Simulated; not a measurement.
The gradient vanishes at this geometry of SnI2 (point group C2v).

```xyz
3

Sn     0.0019    -0.0158     1.1661
I      0.9491    -1.8570    -0.6098
I     -0.9510     1.8728    -0.5564
```
Charge 0, spin multiplicity 1.

**Question.** Minimum or saddle, according to PBE0-D3(BJ)/def2-TZVP with def2 ECPs, restricted as run?

**Answer.** Minimum. Harmonic wavenumbers (cm⁻¹): 59, 191, 194. The finite-difference Hessian keeps the D3 coordination weights fixed.
